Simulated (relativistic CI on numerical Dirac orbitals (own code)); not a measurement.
## Forbidden transitions in Cn¹⁰⁺

Calculated at this level of theory: Dirac-Coulomb-Breit CI, orbitals from a KLI potential per configuration, model QED, unscaled Slater integrals (own radial code, finite nucleus).

Configurations in the expansion (outside the closed core [Xe] 4f14 5d10): 5f¹⁴6s²6p⁶6d², 5f¹⁴6s²6p⁶6d7s, 5f¹⁴6s²6p⁶7s², 5f¹⁴6s²6p⁶6d6f, 5f¹⁴6s²6p⁶6d7p, 5f¹⁴6s²6p⁶7s7p, 5f¹⁴6s²6p⁵6d³, 5f¹⁴6s²6p⁶6f², 5f¹⁴6s²6p⁶6f7s, 5f¹⁴6s²6p⁶6d6g, 5f¹⁴6s²6p⁶7p², 5f¹⁴6s²6p⁶5g², 5f¹⁴6s²6p⁶6d7d, 5f¹⁴6s²6p⁶5g7s, 5f¹⁴6s²6p⁶6f7p, 5f¹⁴6s²6p⁶6d8s, 5f¹⁴6s²6p⁶6d5g, 5f¹⁴6s²6p⁵6d²6f, 5f¹³6s²6p⁶6d³, 5f¹⁴6s²6p⁶6d8p, 5f¹⁴6s²6p⁶6g7s, 5f¹⁴6s²6p⁶5g7p, 5f¹⁴6s²6p⁶6g², 5f¹⁴6s6p⁶6d³, 5f¹⁴6s²6p⁵6d²7s, 5f¹⁴6s²6p⁶6d7f, 5f¹³6s²6p⁶6d²5g, 5f¹⁴6s²6p⁶5g6f, 5f¹³6s²6p⁶6d²7s, 5f¹⁴6s²6p⁶6d9s, 5f¹⁴6s²6p⁵6d²6g. Double excitations out of closed p, d and f shells are left out; levels of such configurations are missing from the list, as are those of other unlisted configurations, and high levels can miss mixing partners. These lack a partner that the ground configuration has and come out too high: 5f¹⁴6s²6p⁵6d²6f, 5f¹⁴6s²6p⁵6d²7s, 5f¹³6s²6p⁶6d²5g, 5f¹³6s²6p⁶6d²7s, 5f¹⁴6s²6p⁵6d²6g.

| λ vac (nm) | Lower | Upper | Type | A (s⁻¹) | gf | Branching (%) |
| --- | --- | --- | --- | --- | --- | --- |
| 44.636 | 5f¹⁴6s²6p⁵6d³ ⁵F°4 [29] | 5f¹³6s²6p⁶6d³ ⁵H°6 [203] | E2 | 4.90e+03 | 1.90e-06 | 70.7 |
| 44.993 | 5f¹⁴6s²6p⁵6d³ ⁵G°5 [38] | 5f¹³6s²6p⁶6d³ ³I°7 [211] | E2 | 3.68e+03 | 1.68e-06 | 78.5 |
| 45.038 | 5f¹⁴6s²6p⁵6d³ ⁵G°5 [38] | 5f¹³6s²6p⁶6d³ ³H°6 [210] | E2 | 2.12e+03 | 8.39e-07 | 9.5 |
| 46.328 | 5f¹⁴6s²6p⁵6d³ ³H°6 [44] | 5f¹³6s²6p⁶6d³ ³K°8 [212] | E2 | 3.57e+03 | 1.95e-06 | 97.5 |
| 54.376 | 5f¹⁴6s²6p⁶6d² ³F3 [3] | 5f¹⁴6s²6p⁶6d7s ¹D2 [13] | E2 | 6.72e+03 | 1.49e-06 | 15.2 |
| 55.789 | 5f¹⁴6s²6p⁵6d³ ⁵F°4 [29] | 5f¹⁴6s²6p⁵6d²7s ⁵G°6 [154] | E2 | 2.81e+03 | 1.70e-06 | 10.2 |
| 57.405 | 5f¹⁴6s²6p⁶6d² ³F2 [1] | 5f¹⁴6s²6p⁶6d7s ³D2 [11] | E2 | 1.77e+04 | 4.38e-06 | 53.5 |
| 57.638 | 5f¹⁴6s²6p⁶6d² ³F3 [3] | 5f¹⁴6s²6p⁶6d7s ³D3 [12] | E2 | 9.17e+03 | 3.20e-06 | 26.2 |
| 57.683 | 5f¹⁴6s²6p⁶6d² ³P2 [4] | 5f¹⁴6s²6p⁶6d7s ¹D2 [13] | E2 | 4.91e+03 | 1.23e-06 | 11.1 |
| 58.452 | 5f¹⁴6s²6p⁵6d³ ³G°5 [59] | 5f¹⁴6s²6p⁵6d²7s ³H°6 [193] | E2 | 5.32e+03 | 3.54e-06 | 2.1 |
| 58.627 | 5f¹⁴6s²6p⁶6d² ¹G4 [5] | 5f¹⁴6s²6p⁶6d7s ¹D2 [13] | E2 | 1.42e+04 | 3.65e-06 | 32.2 |
| 58.794 | 5f¹⁴6s²6p⁵6d³ ⁵G°5 [38] | 5f¹⁴6s²6p⁵6d²7s ⁵G°6 [154] | E2 | 6.56e+03 | 4.42e-06 | 23.7 |
| 58.835 | 5f¹⁴6s²6p⁶6d² ³F2 [1] | 5f¹⁴6s²6p⁶6d7s ³D1 [10] | E2 | 1.77e+04 | 2.75e-06 | 64.0 |
| 60.885 | 5f¹⁴6s²6p⁵6d³ ⁵G°6 [63] | 5f¹⁴6s²6p⁵6d²7s ³H°6 [193] | E2 | 6.09e+03 | 4.40e-06 | 2.4 |
| 61.144 | 5f¹⁴6s²6p⁵6d³ ³H°6 [44] | 5f¹⁴6s²6p⁵6d²7s ⁵G°6 [154] | E2 | 9.34e+03 | 6.81e-06 | 33.8 |
| 61.368 | 5f¹⁴6s²6p⁶6d² ³P2 [4] | 5f¹⁴6s²6p⁶6d7s ³D3 [12] | E2 | 5.52e+03 | 2.18e-06 | 15.8 |
| 62.437 | 5f¹⁴6s²6p⁶6d² ¹G4 [5] | 5f¹⁴6s²6p⁶6d7s ³D3 [12] | E2 | 9.83e+03 | 4.02e-06 | 28.1 |
| 62.970 | 5f¹⁴6s²6p⁶6d² ³P1 [6] | 5f¹⁴6s²6p⁶6d7s ³D3 [12] | E2 | 3.78e+03 | 1.57e-06 | 10.8 |
| 64.664 | 5f¹⁴6s²6p⁵6d³ ³I°7 [70] | 5f¹⁴6s²6p⁵6d²7s ³H°6 [193] | E2 | 9.72e+03 | 7.92e-06 | 3.8 |
| 65.882 | 5f¹⁴6s²6p⁶6d² ³P0 [2] | 5f¹⁴6s²6p⁶6d7s ³D2 [11] | E2 | 3.10e+03 | 1.01e-06 | 9.3 |
| 72.251 | 5f¹⁴6s²6p⁶6d² ³F4 [7] | 5f¹⁴6s²6p⁶6d7s ¹D2 [13] | E2 | 1.11e+04 | 4.35e-06 | 25.2 |
| 72.490 | 5f¹⁴6s²6p⁶6d² ³F3 [3] | 5f¹⁴6s²6p⁶6d7s ³D2 [11] | E2 | 5.97e+03 | 2.35e-06 | 18.0 |
| 74.784 | 5f¹⁴6s²6p⁶6d² ³F3 [3] | 5f¹⁴6s²6p⁶6d7s ³D1 [10] | E2 | 4.59e+03 | 1.15e-06 | 16.6 |
| 75.819 | 5f¹⁴6s²6p⁶6d² ³P2 [8] | 5f¹⁴6s²6p⁶6d7s ¹D2 [13] | E2 | 5.24e+03 | 2.26e-06 | 11.9 |
| 78.127 | 5f¹⁴6s²6p⁶6d² ³F4 [7] | 5f¹⁴6s²6p⁶6d7s ³D3 [12] | E2 | 4.95e+03 | 3.17e-06 | 14.1 |
| 80.247 | 5f¹⁴6s²6p⁶6d² ¹G4 [5] | 5f¹⁴6s²6p⁶6d7s ³D2 [11] | E2 | 4.92e+03 | 2.38e-06 | 14.9 |
| 81.186 | 5f¹⁴6s²6p⁶6d² ³P2 [4] | 5f¹⁴6s²6p⁶6d7s ³D1 [10] | E2 | 2.92e+03 | 8.67e-07 | 10.6 |
| 84.014 | 5f¹⁴6s²6p⁶6d² ³P1 [6] | 5f¹⁴6s²6p⁶6d7s ³D1 [10] | E2 | 2.41e+03 | 7.66e-07 | 8.7 |
| 219.78 | 5f¹⁴6s²6p⁶6d² ³F3 [3] | 5f¹⁴6s²6p⁶6d² ³F4 [7] | M1 | 1.09e+03 | 7.07e-06 | 79.7 |
| 275.87 | 5f¹⁴6s²6p⁶6d² ³F2 [1] | 5f¹⁴6s²6p⁶6d² ³F3 [3] | M1 | 9.40e+02 | 7.50e-06 | 100.0 |

Terms are leading LS components. Brackets give the number of a level in order of energy, since labels repeat. The list gives strong lines, with weight on those to low levels, among the lowest 400 of 2962 levels, so that lines to higher ones, which can be the strongest, are missing. Levels whose partners in the same complex of configurations lie outside the list can be far off, and so can their lines. Rates are taken at the computed energies, electric ones in the length gauge.

At this charge energies of transitions that change n are usually good to better than 1 %, and those within a shell (Δn = 0) to a few per cent. Terms inside the open d or f shell come out 10 to 20 % too wide with unscaled integrals. Levels and lines within the n = 5 or 6 shells can be off by up to 10 % or somewhat more, and those that change n by about 2 %, since core polarisation is missing.

LS names give the leading component of a level, which can be under half, so a name can repeat, a term be missing and a line seem to break the LS rules.

Time and hardware: the calculation behind this took 4.9 s of wall time on one thread of Intel Xeon 6975P-C (Granite Rapids). The host was shared with other jobs, which can slow a run.
